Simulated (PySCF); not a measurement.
Isomers of C8H16, mass 112.125 u with the commonest isotopes. Computed with PySCF, PBE0-D3(BJ)/def2-SVP geometry optimisation, gas phase. One conformer each, none proved a minimum here; rigid rotors.

Question: Order these by rotational constant B, smallest first.
A. `[CH3:1][C@@H:2]1[CH2:3][CH2:4][CH2:5][CH2:6][C@H:7]1[CH3:8]` with C1–C2–C3–C4 179°, C2–C3–C4–C5 55°, C3–C4–C5–C6 -55°, C4–C5–C6–C7 55° (trans-1,2-dimethylcyclohexane)
B. `[CH3:1][C@@H:2]1[CH2:3][CH2:4][CH2:5][C@H:6]([CH3:7])[CH2:8]1` with C1–C2–C3–C4 -179°, C2–C3–C4–C5 55°, C3–C4–C5–C6 -55°, C4–C5–C6–C7 179° (cis-1,3-dimethylcyclohexane)
C. `[CH3:1][CH2:2][CH:3]1[CH2:4][CH2:5][CH2:6][CH2:7][CH2:8]1` with C1–C2–C3–C4 171°, C2–C3–C4–C5 180°, C3–C4–C5–C6 -55°, C4–C5–C6–C7 55°, C5–C6–C7–C8 -55°
D. `[CH3:1][C@H:2]1[CH2:3][CH2:4][C@H:5]([CH3:6])[CH2:7][CH2:8]1` with C1–C2–C3–C4 179°, C2–C3–C4–C5 -55°, C3–C4–C5–C6 179°, C4–C5–C7–C8 -54° (trans-1,4-dimethylcyclohexane)
E. `[CH2:1]=[CH:2][CH2:3][C@@H:4]([CH3:5])[CH:6]([CH3:7])[CH3:8]` with C1–C2–C3–C4 -121°, C2–C3–C4–C5 67°, C3–C4–C6–C7 -56° (4,5-dimethyl-1-hexene)
F. `[CH2:1]=[CH:2][CH2:3][C:4]([CH3:5])([CH3:6])[CH2:7][CH3:8]` with C1–C2–C3–C4 115°, C2–C3–C4–C5 -64°, C3–C4–C7–C8 57°
G. `[CH3:1][C:2]([CH3:3])=[C:4]([CH3:5])[CH:6]([CH3:7])[CH3:8]` with C2–C4–C6–C7 103° (2,3,4-trimethyl-2-pentene)

Answer: E (1096 MHz), C (1296 MHz), D (1325 MHz), G (1353 MHz), F (1450 MHz), B (1604 MHz), A (1905 MHz).

Question: Order these by radius of gyration √(Σ m r²/M), largest first.
A. `[CH3:1][C@@H:2]1[CH2:3][CH2:4][CH2:5][CH2:6][C@H:7]1[CH3:8]` with C1–C2–C3–C4 179°, C2–C3–C4–C5 55°, C3–C4–C5–C6 -55°, C4–C5–C6–C7 55°
B. `[CH2:1]=[CH:2][CH2:3][C@@H:4]([CH3:5])[CH:6]([CH3:7])[CH3:8]` with C1–C2–C3–C4 -121°, C2–C3–C4–C5 67°, C3–C4–C6–C7 -56° (4,5-dimethyl-1-hexene)
C. `[CH3:1][C:2]([CH3:3])=[C:4]([CH3:5])[CH:6]([CH3:7])[CH3:8]` with C2–C4–C6–C7 103° (2,3,4-trimethyl-2-pentene)
D. `[CH3:1][C@@H:2]1[CH2:3][CH2:4][CH2:5][C@H:6]([CH3:7])[CH2:8]1` with C1–C2–C3–C4 -179°, C2–C3–C4–C5 55°, C3–C4–C5–C6 -55°, C4–C5–C6–C7 179° (cis-1,3-dimethylcyclohexane)
E. `[CH3:1][C@H:2]1[CH2:3][CH2:4][C@H:5]([CH3:6])[CH2:7][CH2:8]1` with C1–C2–C3–C4 179°, C2–C3–C4–C5 -55°, C3–C4–C5–C6 179°, C4–C5–C7–C8 -54° (trans-1,4-dimethylcyclohexane)

Answer: B (2.232 Å), C (2.112 Å), E (2.081 Å), D (2.043 Å), A (1.977 Å).

Question: Order these by rotational constant A, smallest first.
A. `[CH3:1][C@H:2]1[CH2:3][CH2:4][C@H:5]([CH3:6])[CH2:7][CH2:8]1` with C1–C2–C3–C4 179°, C2–C3–C4–C5 -55°, C3–C4–C5–C6 179°, C4–C5–C7–C8 -54°
B. `[CH3:1][CH2:2][CH:3]1[CH2:4][CH2:5][CH2:6][CH2:7][CH2:8]1` with C1–C2–C3–C4 171°, C2–C3–C4–C5 180°, C3–C4–C5–C6 -55°, C4–C5–C6–C7 55°, C5–C6–C7–C8 -55°
C. `[CH3:1][C:2]([CH3:3])=[C:4]([CH3:5])[CH:6]([CH3:7])[CH3:8]` with C2–C4–C6–C7 103°
D. `[CH3:1][C@@H:2]1[CH2:3][CH2:4][CH2:5][C@H:6]([CH3:7])[CH2:8]1` with C1–C2–C3–C4 -179°, C2–C3–C4–C5 55°, C3–C4–C5–C6 -55°, C4–C5–C6–C7 179°
E. `[CH3:1][C@@H:2]1[CH2:3][CH2:4][CH2:5][CH2:6][C@H:7]1[CH3:8]` with C1–C2–C3–C4 179°, C2–C3–C4–C5 55°, C3–C4–C5–C6 -55°, C4–C5–C6–C7 55°
F. `[CH2:1]=[CH:2][CH2:3][C:4]([CH3:5])([CH3:6])[CH2:7][CH3:8]` with C1–C2–C3–C4 115°, C2–C3–C4–C5 -64°, C3–C4–C7–C8 57° (4,4-dimethyl-1-hexene)
G. `[CH2:1]=[CH:2][CH2:3][C@@H:4]([CH3:5])[CH:6]([CH3:7])[CH3:8]` with C1–C2–C3–C4 -121°, C2–C3–C4–C5 67°, C3–C4–C6–C7 -56° (4,5-dimethyl-1-hexene)

Answer: F (2534 MHz), E (2635 MHz), C (2791 MHz), D (2946 MHz), G (3249 MHz), B (3840 MHz), A (4138 MHz).

```tsv
SMILES	point group	Ia (u·Å²)	Ib (u·Å²)	Ic (u·Å²)	κ	μa (D)	μb (D)	μc (D)
C[C@@H]1CCCC[C@H]1C	C2	191.78	265.35	419.54	-0.02	0.03	0.00	0.00
C[C@@H]1CCC[C@H](C)C1	Cs	171.52	315.00	449.23	-0.47	0.00	0.05	0.11
CC(C)=C(C)C(C)C	C1	181.06	373.66	445.21	-0.74	0.10	0.05	0.05
C[C@H]1CC[C@H](C)CC1	C2h	122.12	381.46	467.24	-0.84	0.00	0.00	0.00
CCC1CCCCC1	C1	131.60	390.07	481.48	-0.82	0.00	0.00	0.03
C=CCC(C)(C)CC	C1	199.46	348.45	426.43	-0.61	0.36	0.06	0.01
C=CC[C@@H](C)C(C)C	C1	155.56	461.06	500.62	-0.92	0.43	0.02	0.13
```

Run times: 7 timed runs behind this (PBE0-D3(BJ)/def2-SVP geometry optimisation; inputs of 24 atoms) took 62 s to 4.4 min of wall time each (median 81 s), on one thread (processor not recorded).
